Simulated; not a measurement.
Reactions of BrFGeH2, SMILES `[F][GeH2][Br]`.

Calculated with an electronic-structure code (gas phase, PBE0-D4/def2-TZVP geometries, no zero-point term in ΔE). CCSD(T)/CBS adds triple-zeta CCSD(T) − MP2 to the extrapolated MP2 energy (def2 sets, frozen cores). This one scheme is used for every species. Functionals use def2-TZVPP. For Br, Ge, Se outer-core shells are correlated without core-valence functions, which leaves a few kJ/mol of doubt a bond. Scalar relativity is left out up to krypton. Each species was taken in one conformer, which may not be the lowest.

| reaction | PBE-D4 (kJ/mol) | B97M-V (kJ/mol) | RPA@PBE/def2-TZVPP (kJ/mol) | CCSD(T)/CBS(def2) (kJ/mol) |
| --- | --- | --- | --- | --- |
| `[F][GeH2][Br]` + HCl → `[F][GeH2][Cl]` + HBr | 7 | 2 | 5 | 7 |
| `[F][GeH2][Br]` + CH₃NH₂ → `C[NH][GeH2][F]` + HBr | 62 | 63 | 51 | 56 |
| `[F][GeH2][Br]` + BH₃ → `[BH2][GeH2][Br]` + H–F | 52 | 70 | 63 | 54 |
| `[F][GeH2][Br]` + `O[SiH3]` → `[F][GeH2][O][SiH3]` + HBr | 36 | 27 | 17 | 26 |
| `[F][GeH2][Br]` + `C[SeH]` → `C[Se][GeH2][F]` + HBr | 14 | 22 | 18 | 16 |

Largest T1 diagnostic: 0.012, for `[F][GeH2][O][SiH3]`.

Wall times of runs on species here (2 to 10 atoms): PBE0-D4/def2-TZVPP single point (13 runs), 0.15 to 3.7 s each; PBE0-D4/def2-TZVP vibrational analysis (13 runs), 1.2 s to 2.1 min each. They ran on 2 to 4 threads of various AMD EPYC, Arm Neoverse and Intel Xeon processors (where recorded). Some hosts were shared with other jobs. The program was a development build.
